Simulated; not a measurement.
```yaml
crystal:
  periodic: [false, false, false]
  atoms:
    - {symbol: Sb, position_ang: [-1.480263, -1.474362, 1.162259]}
    - {symbol: Sb, position_ang: [1.703399, -1.694005, -1.428062]}
    - {symbol: Sb, position_ang: [-1.707388, 1.695302, -1.400961]}
    - {symbol: Sb, position_ang: [1.469523, 1.481262, 1.162424]}
    - {symbol: Al, position_ang: [-3.367944, -0.147949, -0.238672]}
    - {symbol: Al, position_ang: [-0.156321, -3.338629, -0.270447]}
    - {symbol: Al, position_ang: [-0.002832, 0.000728, 2.907507]}
    - {symbol: Al, position_ang: [3.344986, 0.161546, -0.259513]}
    - {symbol: Al, position_ang: [0.139734, 3.358758, -0.248888]}
    - {symbol: H, position_ang: [-2.445917, -2.459764, 2.196580]}
    - {symbol: H, position_ang: [0.914410, -0.900174, -2.733267]}
    - {symbol: H, position_ang: [2.689927, -2.679344, -2.441168]}
    - {symbol: H, position_ang: [-2.641811, 2.628380, -2.509406]}
    - {symbol: H, position_ang: [-0.857134, 0.840583, -2.629650]}
    - {symbol: H, position_ang: [2.444811, 2.456405, 2.197569]}
    - {symbol: H, position_ang: [-4.014813, -1.032611, -1.419776]}
    - {symbol: H, position_ang: [-4.324670, 0.720787, 0.724342]}
    - {symbol: H, position_ang: [-1.047197, -3.976521, -1.452300]}
    - {symbol: H, position_ang: [0.715966, -4.304331, 0.681870]}
    - {symbol: H, position_ang: [0.983424, -0.984425, 3.717026]}
    - {symbol: H, position_ang: [-0.987853, 0.983839, 3.721357]}
    - {symbol: H, position_ang: [4.304061, -0.713002, 0.697136]}
    - {symbol: H, position_ang: [3.990652, 1.055168, -1.435030]}
    - {symbol: H, position_ang: [-0.727138, 4.321403, 0.710147]}
    - {symbol: H, position_ang: [1.023187, 3.998556, -1.434877]}
basis:
  gaussian: {orbitals: def2-TZVPD}
total_charge: -1
magnetization: {spin_polarized: true, initial_magnetization: 2}
hamiltonian: {xc: pbe0, dispersion: d4}
scf: {omitted_lower_state_checks: [starts]}
output: {orbitals: {seedname: orbitals}}
```

```sh
$ dft run in.yaml --threads 4 --pin off --events-out ev --progress --plain --max-ram 6963MiB
```

Problem. Does this run fit into the memory that it is given?

Solution. No. It has 583 basis functions, and the program plans for 15 GiB where 7 GiB are given.

Time and hardware: the PBE0-D4/def2-TZVPD single point behind this (25 atoms in its input) lasted 29 s of wall time on 4 threads of Arm Neoverse V2. The host was shared with other jobs. The program was a development build.
